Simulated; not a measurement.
Values are calculated unless marked as measured or tabulated.
The fermium ion Fm27+, configuration [Xe] 4f14 5d5. Level of theory: scalar-relativistic Kohn-Sham, r2SCAN, spin-polarised, spherical densities, finite nucleus; open shells are filled with parallel spins first (spin-orbit coupling, left out, can overturn this in heavy ions); meta-GGA in the generalised Kohn-Sham scheme; Fermi nuclear charge, rms radius 5.89 fm (estimated from 0.836 A^(1/3) + 0.57 fm) (a radial shooting solver on a logarithmic mesh with Libxc functionals).

Normalised radial functions P(r) = r R(r), r in bohr:

r,5d up
0.0008493,0.0000
0.001106,0.0001
0.00144,0.0001
0.001875,0.0003
0.002442,0.0005
0.003179,0.0010
0.00414,0.0020
0.00539,0.0040
0.007019,0.0079
0.00914,0.0154
0.0119,0.0294
0.0155,0.0549
0.02018,0.0995
0.02628,0.1724
0.03421,0.2817
0.04455,0.4242
0.05801,0.5697
0.07554,0.6441
0.09836,0.5360
0.1281,0.1612
0.1668,-0.4070
0.2172,-0.8522
0.2828,-0.7529
0.3682,0.0147
0.4794,1.0056
0.6243,1.4912
0.8129,1.1839
1.059,0.5422
1.378,0.1333
1.795,0.0152

5d up: eigenvalue -782.14 eV, 2 radial nodes at r = 0.139, 0.367 bohr, <r> = 0.655 bohr, 90 % of the charge inside 0.926 bohr.

The calculation behind this needed 0.25 s of wall time on one thread (processor not recorded).
